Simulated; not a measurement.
Start from `N#CC(F)Br` and change one atom or group to get `FC([SiH3])Br`.

PBE0-D4/def2-TZVP geometries, multiplicity 1.

Scalar relativity is left out up to krypton.

```json
{"property": "HOMO–LUMO gap (PBE0/def2-TZVPP) / eV", "`N#CC(F)Br`": "7.43"}
{"property": "HOMO energy (PBE/def2-TZVPP) / eV", "`N#CC(F)Br`": "-7.71"}
{"property": "HOMO–LUMO gap (ωB97M-V/def2-TZVPP) / eV", "`N#CC(F)Br`": "11.86"}
{"property": "size of the dipole moment (ωB97M-V/def2-TZVPP) / D", "`N#CC(F)Br`": "2.60"}
{"property": "HOMO energy (PBE0/def2-TZVPP) / eV", "`N#CC(F)Br`": "-9.08"}
{"property": "HOMO energy (B3LYP/def2-TZVPP) / eV", "`N#CC(F)Br`": "-8.81"}
```

Task: What does the change do to each property? (Best estimate.)

Result: Computed: 
```tsv
property	`FC([SiH3])Br`	shift
HOMO–LUMO gap (PBE0/def2-TZVPP) / eV	7.43	0.00
HOMO energy (PBE/def2-TZVPP) / eV	-6.74	0.97
HOMO–LUMO gap (ωB97M-V/def2-TZVPP) / eV	11.59	-0.27
size of the dipole moment (ωB97M-V/def2-TZVPP) / D	1.74	-0.86
HOMO energy (PBE0/def2-TZVPP) / eV	-8.04	1.04
HOMO energy (B3LYP/def2-TZVPP) / eV	-7.81	1.00
```

Dipoles are sizes alone; their direction can turn.

B3LYP here is the variant with VWN-RPA as its local correlation; programs differ in this.

Spin–orbit coupling is left out; it splits and shifts lone-pair levels of the heavy atoms by tenths of an eV.

Positive LUMOs are unbound, so they and the gaps depend on the basis.

Wall-clock times of runs on species here (6 to 8 atoms): PBE0-D4/def2-TZVPP single point (2 runs), 2.6 to 3.7 s each on 2 to 4 threads; B97M-V/def2-TZVPP single point, 11 s on 2 threads; PBE0-D4/def2-TZVP relaxation (2 runs), 22 to 37 s each on 2 to 4 threads; PBE0-D4/def2-TZVP vibrational analysis, 2.1 min on 2 threads. The processor was Arm Neoverse V1. The hosts were shared, so the times are rough. The program was a development build.
